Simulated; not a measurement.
Results of a calculation; reference values are marked as such.
Spin polarisation of the 3d1 shell in the scandium ion Sc+. Start: [Ar] 3d(up 0.5, down 0.5) 4s(up 0.5, down 0.5); electrons of 3d are moved from spin down to spin up, other shells keep equal spins. Level of theory: non-relativistic Kohn-Sham, r2SCAN, spin-polarised, spherical densities, point nucleus; meta-GGA in the generalised Kohn-Sham scheme (a radial shooting solver on a logarithmic mesh with Libxc functionals). Estimate the energy gained and the exchange splitting at a moment of 1 Bohr magnetons.

Answer. At moment 1 the spin-polarisation energy is -0.283 eV and the 3d exchange splitting 1.124 eV, that is 1.124 eV per Bohr magneton; E = -I m^2/4 would give I = 1.131 eV.

Cost: of two timed runs behind this, the shorter took 0.13 s of wall time and the longer 0.14 s, on one thread (processor not recorded).
